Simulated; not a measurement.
A set of 12 reactions (hydrogenolysis), with CCSD(T)/CBS values in kJ/mol:

| reaction | ΔE |
| --- | --- |
| `CCOB(O)O` + H₂ → `CCOBO` + H₂O | 97.7 |
| `O[B]([AlH2])CCl` + H₂ → `[AlH2][BH]CCl` + H₂O | 130.5 |
| `BC([SiH3])C#C` + H₂ → `C#CC[SiH3]` + BH₃ | 7.4 |
| `O[B]([AlH2])CCl` + H₂ → `O[BH][AlH2]` + `CCl` | 11.1 |
| `B[Si](O)(F)OC` + H₂ → `CO[SiH](O)F` + BH₃ | -43.2 |
| `CC(Cl)CCCl` + H₂ → `ClCCCCl` + CH₄ | -53.7 |
| `COB(S)O[SiH3]` + H₂ → `[SiH3]OBS` + CH₃OH | 109.3 |
| `C/N=C(\C)[SiH3]` + H₂ → `C/N=C\[SiH3]` + CH₄ | -50.7 |
| `[OH][SnH2][Br]` + H₂ → `[Br][SnH3]` + H₂O | 5.3 |
| `CSC[SeH]` + H₂ → `CSC` + H₂Se | -60.0 |
| `CC1CCN1` + H₂ → `C1CNC1` + CH₄ | -53.7 |
| `[F][InH][SH]` + H₂ → `[SH][InH2]` + H–F | 49.5 |

Calculated with an electronic-structure code (gas phase, PBE0-D4/def2-TZVP geometries, no zero-point term in ΔE). CBS: MP2 limit from def2 TZ/QZ plus the TZ coupled-cluster correction, frozen cores. This one scheme is used for every species. Double bonds are as drawn, so ΔE can hold a change between cis and trans. DFT in def2-TZVPP. B3LYP here is the variant with VWN-RPA as its local correlation; programs differ in this. Elements past krypton have def2 core potentials. For Br, In, Se, Sn outer-core shells are correlated without core-valence functions, which leaves a few kJ/mol of doubt a bond. Scalar relativity is left out up to krypton. One conformer a species, not always the lowest. Close contacts that the SMILES don't draw, and that count in the energies: Cl···Al 2.60 Å in `O[B]([AlH2])CCl`; Cl···B 2.18 Å in `[AlH2][BH]CCl`.

Q: Give the mean, mean absolute and largest difference (level minus CCSD(T)/CBS, kJ/mol) for: PBE-D4, PBE0-D4, B3LYP-D4, B2PLYP, PBE, r2SCAN, HF/def2-TZVPP, MP2/def2-TZVPP, CCSD/def2-TZVPP, HF/def2-QZVPP, MP2/def2-QZVPP, SCS-MP2/def2-QZVPP, MP2/CBS(def2), CCSD/CBS(def2). (An estimate is asked.)

A: Computed: 
```tsv
level	mean	mean absolute	largest
PBE-D4	3.4	4.4	14.8
PBE0-D4	-1.2	3.9	-9.0
B3LYP-D4	-0.4	3.3	7.1
B2PLYP	-4.5	5.6	-10.7
PBE	-2.1	4.9	9.7
r2SCAN	2.8	5.2	8.8
HF/def2-TZVPP	-20.6	21.0	-39.8
MP2/def2-TZVPP	2.7	3.9	7.1
CCSD/def2-TZVPP	-6.3	6.5	-10.8
HF/def2-QZVPP	-20.6	20.8	-40.5
MP2/def2-QZVPP	3.7	4.3	8.4
SCS-MP2/def2-QZVPP	-1.0	2.5	-8.1
MP2/CBS(def2)	4.4	4.8	9.6
CCSD/CBS(def2)	-4.6	4.6	-8.0
```

The largest T1 diagnostic in the set is 0.016, for `[F][InH][SH]` (customary mark 0.02).

CCSD(T)/CBS is a level of theory with its own doubt, and the functionals carry their triple-zeta basis error, so these figures describe this set and don't rank the functionals.

Wall-clock times of runs on species here (2 to 14 atoms): PBE-D4/def2-TZVPP single point (31 runs), 0.1 to 6.5 s each on 2 to 4 threads, plus one NVIDIA H100 GPU for 3 of the runs; B3LYP-D4/def2-TZVPP single point (31 runs), 0.1 to 10 s each on 2 to 4 threads, plus one NVIDIA H100 GPU for 3 of the runs; PBE0-D4/def2-TZVP relaxation (31 runs), 0.15 s to 3.3 min each on 2 to 4 threads, plus one NVIDIA H100 GPU for 3 of the runs; PBE0-D4/def2-TZVP vibrational analysis (22 runs), 0.15 s to 3.1 min each on 2 to 4 threads, plus one NVIDIA H100 GPU for one of the runs. They ran on various AMD EPYC, Arm Neoverse and Intel Xeon processors (where recorded). Some hosts and some GPUs were shared, so the times are rough. The program was a development build.
